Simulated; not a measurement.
Reactions of C3H9AlO, SMILES `CO[CH2][AlH][CH3]`.

Calculated with an electronic-structure code (gas phase, PBE0-D4/def2-TZVP geometries, no zero-point term in ΔE). CCSD(T)/CBS is the MP2 limit (def2-TZVPP, def2-QZVPP) plus CCSD(T) − MP2 in def2-TZVPP, frozen cores. This one scheme is used for every species. Double bonds are as drawn, so ΔE can hold a change between cis and trans. DFT in def2-TZVPP. For Ga outer-core shells are correlated without core-valence functions, which leaves a few kJ/mol of doubt a bond. Scalar relativity is left out up to krypton. Each species was taken in one conformer, which may not be the lowest.

```
                                                                  reaction  ωB97M-V (kcal/mol)  MP2/CBS(def2) (kcal/mol)  ωB97X-V (kcal/mol)  PBE0-D4 (kcal/mol)  CCSD(T)/CBS(def2) (kcal/mol)
           `CO[CH2][AlH][CH3]` + `O[SiH3]` → `[CH3][AlH][O][SiH3]` + `COC`               -45.0                     -46.7               -45.5               -43.8                         -45.9
                      `CO[CH2][AlH][CH3]` + HCl → `[CH3][AlH][Cl]` + `COC`               -46.8                     -48.6               -47.2               -46.5                         -47.3
            `CO[CH2][AlH][CH3]` + `C/N=C\N` → `C/N=C/NC` + `CO[CH2][AlH2]`                13.8                      14.3                12.4                13.4                          13.8
`CO[CH2][AlH][CH3]` + `CC(=N)[SiH3]` → `C/N=C(\C)[SiH3]` + `CO[CH2][AlH2]`                16.7                      16.4                15.3                16.4                          16.3
                    `CO[CH2][AlH][CH3]` + CH₃NH₂ → `CNCOC` + `[CH3][AlH2]`                 2.2                       2.6                 1.0                 2.3                           2.4
         `CO[CH2][AlH][CH3]` + `O[SiH2]O` → `[CH3][AlH][O][SiH2]O` + `COC`               -44.5                     -46.3               -45.0               -43.3                         -45.6
                  `CO[CH2][AlH][CH3]` + `CBN` → `CB[NH][AlH][CH3]` + `COC`               -24.2                     -26.1               -24.5               -23.5                         -25.3
     `CO[CH2][AlH][CH3]` + `O[SiH](F)F` → `[CH3][AlH][O][SiH](F)F` + `COC`               -46.1                     -47.9               -46.7               -44.9                         -47.3
          `CO[CH2][AlH][CH3]` + `[GaH3]` → `[CH3][AlH][CH2][GaH2]` + CH₃OH               -27.1                     -32.9               -26.2               -28.1                         -30.7
                     `CO[CH2][AlH][CH3]` + `BO` → `B[O][AlH][CH3]` + `COC`               -39.3                     -40.9               -39.7               -38.1                         -40.1
```

Largest T1 diagnostic: 0.014, for `BO`.

Wall times of runs on species here (2 to 14 atoms): PBE0-D4/def2-TZVPP single point (25 runs), 0.2 to 6 s each on 2 to 4 threads; wB97X-V/def2-TZVPP single point (25 runs), 0.6 to 14 s each on 2 to 4 threads; wB97M-V/def2-TZVPP single point (25 runs), 0.8 to 20 s each on 2 to 4 threads; MP2/def2-QZVPP single point (20 runs), 4.3 to 43 s each on 2 to 4 threads, plus one NVIDIA H100 GPU for one of the runs; CCSD(T)/def2-TZVPP single point (25 runs), 0.25 s to 7.9 min each on 2 to 4 threads, plus one NVIDIA H100 GPU for one of the runs; PBE0-D4/def2-TZVP vibrational analysis (23 runs), 1.5 s to 3.9 min each on 2 to 4 threads, plus one NVIDIA H100 GPU for one of the runs. They ran on various AMD EPYC, Arm Neoverse and Intel Xeon processors (where recorded). Some hosts and some GPUs were shared, and the program was a development build.
